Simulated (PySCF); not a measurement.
CH7BO, neutral, multiplicity 1. Atoms are numbered in the order given.

```xyz
10

B     -1.2741    -0.2867    -0.5903
H     -1.6946    -0.7566     0.4529
H     -1.5707     0.8730    -0.7794
H     -1.3701    -1.0152    -1.5554
C      0.7853     0.5164     0.8111
O      0.3738    -0.2186    -0.3719
H      0.3063     0.0932     1.7047
H      0.4357     1.5413     0.6553
H      1.8797     0.4885     0.8851
H      0.6819    -1.1405    -0.3029
```
Charge 0, spin multiplicity 1.

Geometry optimised at PBE-D3(BJ)/def2-TZVP.

Calculation: PBE0/pcSseg-1 (PySCF).

GIAO shieldings, no solvent; atoms alike by connectivity are averaged. δ = σ(ref) − σ: ¹¹B against BF3 (σ = 88.8 ppm); ¹H against TMS (σ = 31.56 ppm); ¹³C against TMS (σ = 186.3 ppm); ¹⁷O against H2O (σ = 334.2 ppm), references at their B3LYP-D3(BJ)/def2-TZVP geometries, non-relativistic.

Q: Estimate the chemical shifts. (An estimate is asked for; the answer gives what the named calculation found.)

A: 
| nucleus | atoms | count | δ (ppm) |
|---|---|---|---|
| ¹¹B | B1 | 1 | -10.9 |
| ¹H | H7, H8, H9 | 3 | 3.95 |
| ¹H | H2, H3, H4 | 3 | 3.54 |
| ¹H | H10 | 1 | 2.24 |
| ¹³C | C5 | 1 | 65.4 |
| ¹⁷O | O6 | 1 | 25.8 |
